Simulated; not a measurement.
Rg0.5+, 110.5 electrons, occupied as [Rn] 5f14 6d8.5 7s1 7p1 (fractional occupations, a model configuration). All-electron calculation, scalar-relativistic Kohn-Sham, LDA (Slater exchange, Perdew-Wang correlation), spin-unpolarised, spherical densities, finite nucleus; Fermi nuclear charge, rms radius 6.05 fm (estimated from 0.836 A^(1/3) + 0.57 fm). Program: a radial shooting solver on a logarithmic mesh with Libxc functionals.

Radial electron density D(r) = 4 pi r^2 rho(r):

```
   r/bohr * D(r) (the largest magnitude, 232, reaches the edge; | marks zero)
0.0007346 |          *
 0.000862 |            *
 0.001012 |              *
 0.001197 |                 *
 0.001404 |                    *
 0.001648 |                       *
 0.001934 |                          *
 0.002288 |                             *
 0.002685 |                                 *
  0.00315 |                                   *
 0.003727 |                                      *
 0.004373 |                                        *
 0.005132 |                                        *
 0.006023 |                                        *
 0.007124 |                                       *
 0.008361 |                                     *
 0.009811 |                                   *
  0.01151 |                                  *
  0.01362 |                                  *
  0.01598 |                                    *
  0.01876 |                                        *
  0.02201 |                                              *
  0.02604 |                                                   *
  0.03056 |                                                      *
  0.03586 |                                                     *
  0.04242 |                                                *
  0.04978 |                                            *
  0.05841 |                                           *
  0.06855 |                                              *
  0.08109 |                                                    *
  0.09516 |                                                      *
   0.1117 |                                                 *
    0.131 |                                        *
    0.155 |                                    *
   0.1819 |                                       *
   0.2135 |                                          *
   0.2525 |                                      *
   0.2963 |                            *
   0.3478 |                   *
   0.4081 |                *
   0.4828 |                 *
   0.5665 |                *
   0.6648 |            *
   0.7802 |         *
   0.9229 |      *
    1.083 |    *
    1.271 |   *
    1.492 |  *
    1.764 | *
     2.07 |*
     2.43 |*
    2.874 *
    3.373 *
    3.958 *
    4.645 *
    5.495 *
    6.448 *
    7.567 *
     8.88 *
     10.5 *
```

D(r) has 5 maxima, at r = 0.00538, 0.0315, 0.0914, 0.215, 0.498 bohr, and minima at 0.0125, 0.0561, 0.156, 0.415 bohr, inside which lie 1.78, 10.53, 30.22, 62.98 electrons.

Timing: the calculation behind this took 0.19 s of wall time on one thread (processor not recorded).
